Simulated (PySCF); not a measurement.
Ionisation energy along the 8-electron series

Calculated with PySCF 2.14 and a two-component X2C-1e Hamiltonian (Gaussian nucleus, no Breit or QED terms), each ion in its own even-tempered basis scaled to its charge; GMP2 freezes nothing and drops the highest virtual spinors. Values in eV. NIST values: (m) measured, (s) semi-empirical, (t) theoretical.

| ion | configuration | GHF (spin-free) | GMP2 (spin-free) | GHF (screened spin-orbit) | GMP2 (screened spin-orbit) | NIST |
| --- | --- | --- | --- | --- | --- | --- |
| Np⁸⁵⁺ | [He] 2s2 2p4 | 27851.2 | 27853.2 | 26802.0 | 26802.7 | 26770 ± 220 (t) |
| Am⁸⁷⁺ | [He] 2s2 2p4 | 29222.5 | 29224.5 | 28067.0 | 28067.8 | 28040 ± 250 (t) |

**Question.** Fill in the row of Pu⁸⁶⁺.

**Answer.** configuration: [He] 2s2 2p4; GHF (spin-free): 28532.0; GMP2 (spin-free): 28534.0; GHF (screened spin-orbit): 27430.6; GMP2 (screened spin-orbit): 27431.3; NIST: 27400 ± 240 (t).
